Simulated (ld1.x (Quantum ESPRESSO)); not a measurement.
## An odd input for ld1.x (Quantum ESPRESSO) 7.5 (polonium)

Command:

```bash
ld1.x < Po.in > Po.out
```

Input:

```
&input
   title='Po', zed=84., rel=1, dft='PBE', iswitch=3,
   config='[Xe] 4f14 5d10 6s2 6p2',
   nld=2, rlderiv=2.35, eminld=-4.0, emaxld=5.0, deld=0.02
 /
 &inputp
   pseudotype=3, tm=.true., lloc=-1, rcloc=1.35,
   nlcc=.true., rcore=1.20,
   file_pseudopw='Po.UPF', file_wfcaegen='ae.wfc', file_wfcncgen='nc.wfc', file_beta='beta', file_chi='chi', file_wfcusgen='us.wfc'
 /
4
6S  1  0   2.00   0.00  1.60  1.75  0.0
6S  1  0   0.00  -2.15  1.60  1.75  0.0
8P  2  1   2.00   0.00  1.70  2.15  0.0
6P  2  1   0.00   1.45  1.70  2.15  0.0
 &test
   configts(1)='6s2 6p2'
 /
```

Output:

```
Program LD1 v.7.5

 %%%%%%%%%%%%%%%%%%%%%%%%%%%%%%%%%%%%%%%%%%%%%%%%%%%%%%%%%%%%%%%%%%%%%%%%%%%%%%
     Error in routine ld1_setup (3):
     no all electron for this ps
 %%%%%%%%%%%%%%%%%%%%%%%%%%%%%%%%%%%%%%%%%%%%%%%%%%%%%%%%%%%%%%%%%%%%%%%%%%%%%%

     stopping ...
```

Q: This input was made by a single change from one that runs to its end. What was changed?

A: The change: label 6P replaced by a shell that config does not hold. The program refuses the input: "ld1_setup: no all electron for this ps".
